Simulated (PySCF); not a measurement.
C2H7BF3N (SMILES CNC.FB(F)F), singlet, geometry from GFN2-xTB. Base run: M062X/6-31G (PySCF).

PySCF was given this input:
```python
from pyscf import gto, scf, dft, solvent

mol = gto.Mole()
mol.atom = '''
    B     0.630045    0.442828   -0.212780
    F     1.437949   -0.232662   -1.068675
    F     1.089444    0.479438    1.059535
    F     0.241042    1.651873   -0.690730
    C    -1.804345    0.177424    0.680243
    N    -0.793414   -0.472698   -0.155653
    C    -0.519827   -1.845054    0.274634
    H    -2.738066   -0.386531    0.675564
    H    -1.420732    0.242849    1.696925
    H    -1.979112    1.185966    0.312369
    H    -1.112473   -0.481069   -1.124337
    H    -1.428795   -2.447984    0.262139
    H    -0.113618   -1.815208    1.284182
    H     0.225586   -2.285340   -0.383802
'''
mol.basis = '6-31g'
mol.charge = 0
mol.spin = 0
mol.verbose = 4
mol.build()

mf = dft.RKS(mol)
mf.xc = 'm062x'
mf.kernel()
```

Variants of this job, named by their change:

```json
[
 {"change": "base", "ΔE vs base (kJ/mol)": "0.00", "dipole (D)": "6.60", "HOMO-LUMO gap (eV)": "13.28"},
 {"change": "model = IEF-PCM; solvent = dichloromethane; r_probe = 0.5", "ΔE vs base (kJ/mol)": "-25.22", "dipole (D)": "7.14", "HOMO-LUMO gap (eV)": "13.61"},
 {"change": "model = IEF-PCM; solvent = dichloromethane; lebedev_order = 41", "ΔE vs base (kJ/mol)": "-48.5", "dipole (D)": "7.42", "HOMO-LUMO gap (eV)": "13.82"},
 {"change": "model = ddCOSMO; solvent = dichloromethane", "ΔE vs base (kJ/mol)": "-40.1", "dipole (D)": "7.37", "HOMO-LUMO gap (eV)": "13.77"},
 {"change": "model = IEF-PCM; solvent = dimethylsulfoxide", "ΔE vs base (kJ/mol)": "[?]", "dipole (D)": "[?]", "HOMO-LUMO gap (eV)": "[?]"},
 {"change": "model = IEF-PCM; solvent = toluene", "ΔE vs base (kJ/mol)": "[?]", "dipole (D)": "[?]", "HOMO-LUMO gap (eV)": "[?]"},
 {"change": "model = IEF-PCM; solvent = dichloromethane", "ΔE vs base (kJ/mol)": "-48.4", "dipole (D)": "7.42", "HOMO-LUMO gap (eV)": "13.82"},
 {"change": "model = IEF-PCM; solvent = dichloromethane; vdw_scale = 1.1", "ΔE vs base (kJ/mol)": "-61.0", "dipole (D)": "7.53", "HOMO-LUMO gap (eV)": "13.88"},
 {"change": "model = IEF-PCM; solvent = dichloromethane; lebedev_order = 11", "ΔE vs base (kJ/mol)": "[?]", "dipole (D)": "7.41", "HOMO-LUMO gap (eV)": "[?]"},
 {"change": "model = IEF-PCM; solvent = dichloromethane; vdw_scale = 1.4", "ΔE vs base (kJ/mol)": "-32.6", "dipole (D)": "7.24", "HOMO-LUMO gap (eV)": "13.70"},
 {"change": "model = COSMO; solvent = dichloromethane", "ΔE vs base (kJ/mol)": "-47.5", "dipole (D)": "7.41", "HOMO-LUMO gap (eV)": "13.82"},
 {"change": "model = SS(V)PE; solvent = dichloromethane", "ΔE vs base (kJ/mol)": "-47.3", "dipole (D)": "7.39", "HOMO-LUMO gap (eV)": "13.81"}
]
```

Task: Complete the blanks.

Result: 
- model = IEF-PCM; solvent = dimethylsulfoxide, ΔE vs base (kJ/mol): -55.7
- model = IEF-PCM; solvent = dimethylsulfoxide, dipole (D): 7.56
- model = IEF-PCM; solvent = dimethylsulfoxide, HOMO-LUMO gap (eV): 13.89
- model = IEF-PCM; solvent = toluene, ΔE vs base (kJ/mol): -27.7
- model = IEF-PCM; solvent = toluene, dipole (D): 7.06
- model = IEF-PCM; solvent = toluene, HOMO-LUMO gap (eV): 13.60
- model = IEF-PCM; solvent = dichloromethane; lebedev_order = 11, ΔE vs base (kJ/mol): -47.1
- model = IEF-PCM; solvent = dichloromethane; lebedev_order = 11, HOMO-LUMO gap (eV): 13.80

The base is the gas phase, so ΔE is the electrostatic part of solvation at a fixed geometry, without cavity and dispersion terms.
